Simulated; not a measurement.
Computed order of ionisation of rutherfordium. At each step one electron was removed from each of the four highest sub-shells of the ion before, moves of one valence electron (up to charge 6) and the configuration listed by NIST were tried, and the lowest configuration was kept. Calculated with a radial shooting solver on a logarithmic mesh with Libxc functionals: Dirac Kohn-Sham, PBE, spin-unpolarised, spherical densities, finite nucleus; Fermi nuclear charge, rms radius of each element as measured or else 0.836 A^(1/3) + 0.57 fm. Sub-shells are occupied by j as written (lower j first in brackets).

| species | lowest configuration found | NIST configuration | margin to the next tried (eV) | IE (eV) | NIST IE (eV) | kind |
|---|---|---|---|---|---|---|
| Rf28+ | [Xe] 4f14 5d(3/2: 4, 5/2: 4) | same | 23.885 | 863.32 | 860 | theory |
| Rf29+ | [Xe] 4f14 5d(3/2: 4, 5/2: 3) | same | 24.341 | 899.77 | 899 | theory |
| Rf30+ | [Xe] 4f14 5d(3/2: 4, 5/2: 2) | same | 24.802 | 936.56 | 936 | theory |
| Rf31+ | [Xe] 4f14 5d(3/2: 4, 5/2: 1) | same | 25.268 | 973.70 | 972 | theory |
| Rf32+ | [Xe] 4f14 5d(3/2: 4, 5/2: 0) | same | 25.738 | 1037.4 | 1036 | theory |
| Rf33+ | [Xe] 4f14 5d(3/2: 3, 5/2: 0) | same | 139.11 | 1076.2 | 1073 | theory |
| Rf34+ | [Xe] 4f14 5d(3/2: 2, 5/2: 0) | same | 139.66 | 1115.3 | 1114 | theory |
| Rf35+ | [Xe] 4f14 5d(3/2: 1, 5/2: 0) | same | 140.19 | 1154.7 | 1151 | theory |
| Rf36+ | [Xe] 4f14 | - | 140.70 | 1335.6 | - |  |
| Rf37+ | [Kr] 4d10 4f14 5s2 5p(1/2: 2, 3/2: 3) | - | 159.84 | 1376.5 | - |  |
| Rf38+ | [Kr] 4d10 4f14 5s2 5p(1/2: 2, 3/2: 2) | - | 161.99 | 1417.7 | - |  |
| Rf39+ | [Kr] 4d10 4f14 5s2 5p(1/2: 2, 3/2: 1) | - | 164.17 | 1459.1 | - |  |

Reference values: NIST Atomic Spectra Database (exp. = measured, semi-emp. = semi-empirical, theory = theoretical value adopted there). Spin polarisation and multiplet splitting are left out, so open shells lie too high by an amount that depends on their filling.

Beside tabulated values, note that spin-unpolarised runs miss the spin-polarisation part of the exchange energy of open shells.

Time and hardware: 13 timed runs behind this needed 0.17 to 0.21 s of wall time each (median 0.19 s), on one thread (processor not recorded).
